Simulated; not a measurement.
Born–Oppenheimer molecular dynamics of C$_{3}$H$_{10}$BN (15 atoms, charge 0, multiplicity 1). It goes on from the last frame of an earlier run, with new velocities.

The calculation used RKS r2SCAN/6-31G.

```
ensemble                      : NVE (velocity Verlet)
time step                     : 0.25 fs
steps asked                   : 266
starting velocities drawn for : 200 K
seed                          : 627147
```

Frames 2.5 fs apart, positions in Å.

Velocities at 7.5 fs (Å/ps):

```
C -3.93 -2.36 -3.40
B 5.81 1.27 -2.62
C 5.13 -3.29 -10.47
C -4.07 -5.04 4.33
N -5.38 3.21 0.68
H 31.46 -2.34 -2.86
H 15.58 8.07 -22.59
H -1.08 -11.90 25.51
H -11.38 11.40 9.85
H -1.59 5.67 36.24
H -0.22 14.95 2.46
H -8.65 10.27 11.08
H 41.85 15.14 22.35
H -15.22 10.59 47.53
H -3.98 7.30 2.75
```

```xyz
15
Properties=species:S:1:pos:R:3 time_fs=7.5 energy_less_start_eV=-0.390 T=431
C -1.926 0.226 0.779
B -0.360 0.133 1.031
C 0.695 0.394 -0.154
C 1.504 -0.922 -0.072
N 0.123 0.386 -1.560
H -2.302 1.240 0.950
H -2.100 0.019 -0.285
H -2.498 -0.461 1.380
H 0.105 -0.079 2.098
H 1.449 1.171 0.013
H 2.219 -0.909 -0.902
H 0.823 -1.827 -0.253
H 1.927 -0.977 0.920
H 0.857 0.380 -2.263
H -0.492 1.178 -1.753
15
Properties=species:S:1:pos:R:3 time_fs=10.0 energy_less_start_eV=-0.246 T=346
C -1.933 0.218 0.769
B -0.347 0.140 1.022
C 0.706 0.383 -0.180
C 1.493 -0.936 -0.061
N 0.108 0.395 -1.555
H -2.226 1.247 0.951
H -2.068 0.036 -0.332
H -2.506 -0.486 1.442
H 0.082 -0.054 2.132
H 1.438 1.196 0.103
H 2.229 -0.884 -0.886
H 0.822 -1.780 -0.217
H 2.038 -0.950 0.958
H 0.852 0.402 -2.178
H -0.503 1.192 -1.740
15
Properties=species:S:1:pos:R:3 time_fs=12.5 energy_less_start_eV=-0.145 T=286
C -1.933 0.204 0.757
B -0.339 0.153 1.009
C 0.710 0.371 -0.200
C 1.488 -0.947 -0.048
N 0.090 0.407 -1.540
H -2.167 1.276 0.968
H -2.059 0.043 -0.333
H -2.500 -0.470 1.459
H 0.065 -0.029 2.160
H 1.398 1.213 0.166
H 2.247 -0.896 -0.853
H 0.827 -1.754 -0.175
H 2.110 -0.944 0.910
H 0.919 0.418 -2.191
H -0.515 1.202 -1.717
15
Properties=species:S:1:pos:R:3 time_fs=15.0 energy_less_start_eV=-0.151 T=289
C -1.926 0.189 0.746
B -0.336 0.169 0.995
C 0.708 0.360 -0.206
C 1.496 -0.950 -0.035
N 0.082 0.420 -1.526
H -2.124 1.283 0.988
H -2.086 0.036 -0.307
H -2.486 -0.417 1.427
H 0.052 0.004 2.151
H 1.334 1.207 0.173
H 2.259 -0.951 -0.825
H 0.808 -1.806 -0.135
H 2.124 -0.956 0.814
H 0.921 0.436 -2.212
H -0.529 1.220 -1.689
15
Properties=species:S:1:pos:R:3 time_fs=17.5 energy_less_start_eV=-0.341 T=402
C -1.908 0.180 0.737
B -0.340 0.185 0.982
C 0.698 0.348 -0.199
C 1.504 -0.950 -0.031
N 0.083 0.433 -1.517
H -2.094 1.248 0.997
H -2.150 0.013 -0.304
H -2.506 -0.386 1.408
H 0.047 0.049 2.110
H 1.285 1.203 0.134
H 2.260 -1.039 -0.829
H 0.817 -1.862 -0.090
H 2.142 -0.977 0.807
H 0.815 0.457 -2.204
H -0.537 1.239 -1.653
15
Properties=species:S:1:pos:R:3 time_fs=20.0 energy_less_start_eV=-0.423 T=451
C -1.882 0.177 0.728
B -0.350 0.198 0.968
C 0.683 0.336 -0.183
C 1.511 -0.955 -0.036
N 0.086 0.447 -1.507
H -2.085 1.214 0.994
H -2.229 -0.014 -0.318
H -2.552 -0.393 1.422
H 0.058 0.104 2.070
H 1.288 1.227 0.074
H 2.239 -1.135 -0.863
H 0.876 -1.865 -0.038
H 2.168 -0.994 0.895
H 0.724 0.474 -2.247
H -0.539 1.240 -1.604
15
Properties=species:S:1:pos:R:3 time_fs=22.5 energy_less_start_eV=-0.212 T=326
C -1.860 0.171 0.717
B -0.364 0.207 0.953
C 0.668 0.324 -0.165
C 1.524 -0.965 -0.041
N 0.084 0.462 -1.495
H -2.103 1.223 0.986
H -2.285 -0.027 -0.300
H -2.559 -0.392 1.421
H 0.085 0.167 2.060
H 1.326 1.247 0.015
H 2.195 -1.206 -0.896
H 0.934 -1.849 0.019
H 2.141 -0.994 0.944
H 0.704 0.481 -2.353
H -0.557 1.237 -1.545
15
Properties=species:S:1:pos:R:3 time_fs=25.0 energy_less_start_eV=-0.142 T=284
C -1.851 0.163 0.708
B -0.379 0.213 0.943
C 0.662 0.317 -0.153
C 1.545 -0.975 -0.041
N 0.083 0.475 -1.490
H -2.133 1.244 0.966
H -2.296 -0.026 -0.260
H -2.501 -0.372 1.401
H 0.110 0.232 2.065
H 1.361 1.215 -0.022
H 2.147 -1.232 -0.915
H 0.932 -1.874 0.078
H 2.075 -0.970 0.906
H 0.663 0.478 -2.377
H -0.596 1.239 -1.491
15
Properties=species:S:1:pos:R:3 time_fs=27.5 energy_less_start_eV=-0.059 T=235
C -1.854 0.161 0.701
B -0.387 0.218 0.941
C 0.668 0.315 -0.152
C 1.561 -0.987 -0.038
N 0.080 0.488 -1.491
H -2.154 1.232 0.930
H -2.277 -0.027 -0.261
H -2.428 -0.371 1.412
H 0.111 0.294 2.061
H 1.384 1.138 -0.019
H 2.123 -1.218 -0.933
H 0.893 -1.903 0.125
H 2.056 -0.925 0.870
H 0.601 0.472 -2.310
H -0.629 1.223 -1.457
15
Properties=species:S:1:pos:R:3 time_fs=30.0 energy_less_start_eV=-0.332 T=397
C -1.867 0.166 0.696
B -0.386 0.223 0.946
C 0.682 0.311 -0.162
C 1.560 -1.005 -0.038
N 0.069 0.501 -1.485
H -2.167 1.198 0.890
H -2.245 -0.048 -0.318
H -2.386 -0.413 1.479
H 0.083 0.345 2.047
H 1.422 1.076 0.024
H 2.132 -1.183 -0.956
H 0.877 -1.886 0.145
H 2.137 -0.868 0.902
H 0.611 0.465 -2.308
H -0.652 1.188 -1.452
15
Properties=species:S:1:pos:R:3 time_fs=32.5 energy_less_start_eV=-0.205 T=322
C -1.886 0.170 0.692
B -0.377 0.230 0.954
C 0.699 0.304 -0.179
C 1.551 -1.024 -0.035
N 0.056 0.511 -1.473
H -2.196 1.196 0.862
H -2.193 -0.088 -0.360
H -2.355 -0.456 1.529
H 0.040 0.382 2.051
H 1.482 1.063 0.092
H 2.156 -1.143 -0.961
H 0.896 -1.847 0.141
H 2.237 -0.829 0.897
H 0.662 0.464 -2.350
H -0.697 1.172 -1.476
15
Properties=species:S:1:pos:R:3 time_fs=35.0 energy_less_start_eV=-0.290 T=372
C -1.909 0.168 0.689
B -0.363 0.240 0.961
C 0.718 0.298 -0.196
C 1.546 -1.034 -0.027
N 0.050 0.517 -1.467
H -2.252 1.225 0.848
H -2.131 -0.139 -0.344
H -2.324 -0.461 1.506
H -0.001 0.405 2.089
H 1.517 1.067 0.145
H 2.171 -1.117 -0.934
H 0.905 -1.869 0.133
H 2.281 -0.831 0.798
H 0.651 0.481 -2.307
H -0.746 1.168 -1.516
```

Of the whole run (66 fs, mean temperature of the second half 317 K): The conserved energy stayed within 0.085 meV per atom of its start (net change -0.039 meV per atom), so the integration is sound. The kinetic energy rose, since the run started high on the potential surface and went downhill. A run of 0.067 ps of so small a system gives no equilibrium averages. Limits of this set-up: no polarisation functions.

Time of the run: 16 min on 2 threads of Arm Neoverse N1 (shared host), peak memory 0.12 GiB.
